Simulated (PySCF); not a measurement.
**Magnetisability: SMILES COCCC(F)(F)F, C4H7F3O**

Geometry:
```csv
atom,x (Å),y (Å),z (Å)
C1,-2.579,0.002,0.217
O2,-1.359,-0.605,-0.130
C3,-0.241,0.166,0.228
C4,1.011,-0.599,-0.202
C5,2.266,0.167,0.149
F6,2.376,0.398,1.467
F7,2.319,1.369,-0.447
F8,3.377,-0.488,-0.216
H9,-3.363,-0.679,-0.106
H10,-2.700,0.968,-0.287
H11,-2.651,0.157,1.300
H12,-0.222,0.336,1.316
H13,-0.274,1.147,-0.273
H14,0.994,-0.763,-1.280
H15,1.042,-1.567,0.300
```

Method used: PySCF, GIAO B3LYP/pcSseg-1 magnetisability, rotational g tensor and spin-rotation constants, non-relativistic, gas phase. Geometry: GFN2-xTB.

Task: What are the magnetisability and the molar susceptibility?

Result: Isotropic -1112 × 10⁻³⁰ J/T², or -67.0 × 10⁻⁶ cm³/mol; principal values -1163, -1097, -1077 × 10⁻³⁰ J/T², anisotropy 78 × 10⁻³⁰ J/T² (root of half the summed squared differences of the principal values). The susceptibility is in cgs units.

Task: Split it along the inertial axes a, b, c into diamagnetic and paramagnetic parts about the centre of mass, with the quadrupole moment.

Result: 
| axis | χ (10⁻⁶ cm³/mol) | diamagnetic (10⁻⁶ cm³/mol) | paramagnetic (10⁻⁶ cm³/mol) | summed x² of all electrons (Å²) | quadrupole Θ (D Å) |
| --- | --- | --- | --- | --- | --- |
| a | -69.3 | -322.7 | 253.4 | 284.4 | +1.09 |
| b | -66.8 | -1356.0 | 1289.2 | 40.8 | -0.78 |
| c | -64.9 | -1379.5 | 1314.6 | 35.3 | -0.32 |

Anisotropies 2χaa − χbb − χcc = -6.9 and 2χbb − χaa − χcc = +0.6 × 10⁻⁶ cm³/mol. Θ is traceless in Buckingham's convention.

Task: And the rotational g tensor?

Result: 
| axis | rotational constant (GHz) | g | nuclear part | electronic part |
| --- | --- | --- | --- | --- |
| a | 4.8018 | -0.0312 | 0.5405 | -0.5717 |
| b | 0.9041 | -0.0065 | 0.5411 | -0.5476 |
| c | 0.8913 | -0.0073 | 0.5432 | -0.5505 |

Asymmetric top; isotopes 12C, 19F, 1H, 16O; no vibrational averaging.

Run time: the PySCF run behind this (15 atoms in its input) needed 55 s of wall time on one thread of Arm Neoverse N1, with a peak memory of 0.75 GiB. The host was shared, so the time is rough.
